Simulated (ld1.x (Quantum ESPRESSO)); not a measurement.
# Building the ultrasoft potential for La (PBE, non-relativistic).

* Element: lanthanum
* Generator: ld1.x (Quantum ESPRESSO) 7.5
* Type: ultrasoft
* Functional: PBE
* Relativity: non-relativistic
* Frozen core: [Kr] 4d10
* Valence charge: 11
* Reference configuration: 4f0 5s2 5p6 5d1 6s2 6p0
* Partial waves: 5s (bound): rcut 2.05, rcutus 2.45 bohr; 6s (bound): rcut 2.05, rcutus 2.45 bohr; 5p (bound): rcut 2.65, rcutus 3.45 bohr; 6p (bound, empty): rcut 2.65, rcutus 3.45 bohr; 5d (bound): rcut 2.30, rcutus 2.50 bohr; 5d channel at 0.4 Ry: rcut 2.30, rcutus 2.50 bohr; 4f (bound, empty): rcut 1.55, rcutus 2.05 bohr; 4f channel at 0.65 Ry: rcut 1.55, rcutus 2.05 bohr
* Local potential: all-electron potential smoothed inside 2.85 bohr (lloc = -1)
* Core correction: a·sin(br)/r model core, default radius (core density twice the valence density)
* Augmentation charge: PSQ, inside the norm-conserving radii

All-electron outer shells of the reference configuration (PBE, non-relativistic, ld1.x):

```
shell  level (eV)  outermost node (bohr)  outermost maximum (bohr)
   4p     -195.43                   0.35                      0.65
   4d     -107.70                   0.32                      0.67
   5s      -35.96                   0.81                      1.47
   5p      -22.37                   0.84                      1.60
   4f       -7.82                      –                      0.72
   5d       -3.73                   0.94                      2.16
   6s       -3.47                   1.94                      3.98
   6p       -1.44                   2.23                      4.99
```

(1) Does the generator finish with these settings?

## Answers

(1) No. ld1.x (Quantum ESPRESSO) 7.5 stopped with "chargeps: negative rho": the spherical valence density built from the smooth waves and the augmentation charge turned negative at some radius.

Time and hardware: the run behind this lasted 0.13 s of wall time on one thread (processor not recorded).
